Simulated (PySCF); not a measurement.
Sb(Cl)2(Et) (C2H5Cl2Sb), SMILES C[CH2][Sb]([Cl])[Cl].

The structure is a stationary point at B3LYP-D3(BJ)/def2-SVP. The structure was generated by enumeration; whether it is a known compound was not checked. The def2 effective core potentials stand for the cores of Sb; spin–orbit coupling is left out. Other conformers were not sampled.

Two levels are set side by side: TDDFT-PBE/def2-SVPD (PySCF) and TDDFT-M06-2X/def2-SVPD (PySCF). Vertical, same geometry. The lowest singlet is HOMO→LUMO 98 % with PBE and HOMO→LUMO 97 % with the other functional; states are paired by order. Differences are taken from unrounded values.

```csv
quantity,TDDFT-M06-2X
lowest singlet excitation (eV),4.60
lowest triplet excitation (TDA) (eV),3.72
```

### Question
What does TDDFT-PBE give, and how far is it from TDDFT-M06-2X? (The exact figures need the calculation; the answer reports its results.)

### Answer

```json
[
 {"quantity": "lowest singlet excitation (eV)", "TDDFT-PBE": "4.01", "TDDFT-PBE minus TDDFT-M06-2X": "-0.59"},
 {"quantity": "lowest triplet excitation (TDA) (eV)", "TDDFT-PBE": "3.49", "TDDFT-PBE minus TDDFT-M06-2X": "-0.23"}
]
```

A lower first singlet is the usual sign of a functional without exact exchange. Differences between two approximate levels are no errors against the true value.

Rough cost on one machine, each run with all the roots and properties that it gave: TDDFT-M06-2X against TDDFT-PBE about 10 times.
